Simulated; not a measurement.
Results of a calculation; reference values are marked as such.
Rf IV, configuration [Rn] 5f14 7s1.

Level of theory: non-relativistic Kohn-Sham, PBE, spin-polarised, spherical densities, point nucleus; open shells are filled with parallel spins first (spin-orbit coupling, left out, can overturn this in heavy ions); relativity is left out, which matters for an element this heavy (a radial shooting solver on a logarithmic mesh with Libxc functionals).

Energy parts (hartree):
| part | energy |
|---|---|
| total | -34340.0082 |
| kinetic | 34333.9707 |
| electron-nucleus | -81386.5055 |
| Hartree | 13244.8636 |
| exchange-correlation | -532.3370 |

Orbitals (lengths in bohr, moments of r in powers of bohr; <r^-3> diverges for s and p1/2):
orbital	occ.	eigenvalue (hartree)	<1/r>	<r^2>	<r^-3>	<r>
1s up	1	-4763.202	103.4	0.0002819	-	0.01453
1s down	1	-4763.202	103.4	0.0002819	-	0.01453
2s up	1	-847.6240	24.66	0.004288	-	0.06052
2s down	1	-847.6238	24.66	0.004288	-	0.06052
2p up	3	-823.5197	24.71	0.003138	41270	0.05096
2p down	3	-823.5195	24.71	0.003138	41270	0.05096
3s up	1	-222.9497	9.818	0.02536	-	0.1493
3s down	1	-222.9495	9.818	0.02536	-	0.1493
3p up	3	-210.8275	9.790	0.02299	9592	0.1411
3p down	3	-210.8273	9.790	0.02299	9592	0.1411
3d up	5	-188.1718	9.757	0.01719	1770	0.1217
3d down	5	-188.1716	9.757	0.01719	1770	0.1217
4s up	1	-60.53925	4.558	0.1091	-	0.3117
4s down	1	-60.53890	4.558	0.1091	-	0.3117
4p up	3	-54.69537	4.489	0.1081	2631	0.3092
4p down	3	-54.69502	4.489	0.1081	2631	0.3092
4d up	5	-43.73294	4.357	0.1041	453.4	0.3015
4d down	5	-43.73259	4.357	0.1041	453.4	0.3015
4f up	7	-28.34797	4.162	0.09130	124.8	0.2813
4f down	7	-28.34766	4.162	0.09130	124.8	0.2813
5s up	1	-14.26979	2.195	0.4333	-	0.6231
5s down	1	-14.26919	2.195	0.4333	-	0.6231
5p up	3	-11.82774	2.107	0.4628	691.8	0.6426
5p down	3	-11.82709	2.107	0.4628	691.8	0.6425
5d up	5	-7.45371	1.915	0.5445	103.2	0.6931
5d down	5	-7.45288	1.915	0.5444	103.2	0.6931
6s up	1	-2.81825	0.9285	2.144	-	1.387
6s down	1	-2.81353	0.9298	2.136	-	1.385
5f up	7	-2.13791	1.488	0.9125	18.00	0.8780
5f down	7	-2.13620	1.489	0.9106	18.02	0.8773
6p up	3	-2.11386	0.8325	2.637	107.9	1.535
6p down	3	-2.10709	0.8350	2.618	108.6	1.530
7s up	1	-0.88634	0.3963	11.04	-	3.159
7s down	0	-0.84664	0.4042	10.66	-	3.103

The highest occupied level is 7s up at -24.119 eV. Summed over all electrons, <r^2> = 56.51 bohr^2, which gives a Langevin (diamagnetic) susceptibility term of -44.8 x 10^-6 cm^3/mol. Spin moment in Bohr magnetons: 1. The spin density at the nucleus is 24.41 e/bohr^3 (1s 0.04, 2s 0.01, 3s 0.01, 4s 0.00, 5s 0.00, 6s -0.39, 7s 24.74). The electron density at the nucleus is 8.153e+05 e/bohr^3.

The calculation behind this needed 0.26 s of wall time on one thread (processor not recorded).
